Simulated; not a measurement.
Species: Re XI. Configuration: [Kr] 4d10 4f14 5s1 5p4 (not the ground configuration).

All-electron calculation, Dirac Kohn-Sham, SOGGA, spin-unpolarised, spherical densities, finite nucleus; open shells fill j = l - 1/2 first; Fermi nuclear charge, rms radius 5.3698 fm. Program: a radial shooting solver on a logarithmic mesh with Libxc functionals.

Energy parts (eV):
| part | energy |
|---|---|
| total | -453859.43 |
| kinetic | 513023.21 |
| electron-nucleus | -1124479.57 |
| Hartree | 166350.62 |
| exchange-correlation | -8753.69 |

Orbitals (lengths in bohr, moments of r in powers of bohr):
orbital  occ.  eigenvalue (eV)   <1/r>      <r^2>  small-component weight
1s1/2       2        -71677.33   88.68  0.0004483                8.01e-02
2s1/2       2        -12559.62   21.63   0.006822                1.82e-02
2p1/2       2        -12029.40   21.60   0.004860                1.83e-02
2p3/2       4        -10590.33   18.04   0.006058                1.65e-02
3s1/2       2        -3034.859   7.941    0.04449                6.01e-03
3p1/2       2        -2797.367   7.859    0.04075                5.96e-03
3p3/2       4        -2484.747   6.936    0.04730                5.43e-03
3d3/2       4        -2084.526   6.832    0.03657                5.32e-03
3d5/2       6        -2016.604   6.616    0.03837                5.18e-03
4s1/2       2        -763.8420   3.343     0.2192                1.99e-03
4p1/2       2        -664.5823   3.234     0.2253                1.90e-03
4p3/2       4        -591.5204   2.914     0.2599                1.70e-03
4d3/2       4        -428.1018   2.704     0.2803                1.51e-03
4d5/2       6        -414.5578   2.629     0.2929                1.46e-03
5s1/2       1        -240.7714   1.391      1.068                5.26e-04
5p1/2       2        -207.8793   1.294      1.209                4.68e-04
4f5/2       6        -207.7616   2.223     0.3757                1.09e-03
4f7/2       8        -205.1509   2.194     0.3851                1.06e-03
5p3/2       2        -193.7745   1.198      1.366                4.25e-04
5d3/2       0        -144.4189   1.021      1.827                3.25e-04
5d5/2       0        -142.2197   1.003      1.886                3.17e-04
6s1/2       0        -115.2833  0.7220      3.852                2.03e-04
6p1/2       0        -102.8031  0.6755      4.411                1.85e-04
6p3/2       0         -98.0690  0.6413      4.821                1.74e-04
5f5/2       0         -91.1870  0.7578      3.335                2.06e-04
5f7/2       0         -90.8200  0.7548      3.368                2.05e-04

The highest occupied level is 5p3/2 at -193.77 eV. Summed over all electrons, <r^2> = 17.14 bohr^2, which gives a Langevin (diamagnetic) susceptibility term of -13.6 x 10^-6 cm^3/mol. The density falls to 0.001 e/bohr^3 at r = 2.28 bohr. The electron density at the nucleus is 1.544e+06 e/bohr^3.

Cost: the run behind this took 0.16 s of wall time on one thread of Intel Xeon Platinum 8559C. The host was shared with other jobs.
